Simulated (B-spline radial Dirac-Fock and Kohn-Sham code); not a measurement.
Level of theory: Dirac-Fock ΔSCF + Breit + QED; an atomic code on a B-spline grid. Free atoms and ions in their tabulated ground configurations, energies from the vacuum level.

Q: Order these levels by binding energy, lowest first.
A. Pa⁴⁺ 4p3/2
B. Ho⁴⁺ 3p3/2
C. Np⁴⁺ 4p1/2
D. Ds⁵⁺ 4d3/2
E. Np 4p3/2
F. Nb⁴⁺ 2p1/2

A: A (1058.2 eV), E (1097.8 eV), C (1386.3 eV), D (1616.9 eV), B (1810.0 eV), F (2523.7 eV).

Values without a named source are computed, but for edge energies of neutral atoms, which are taken from tables.
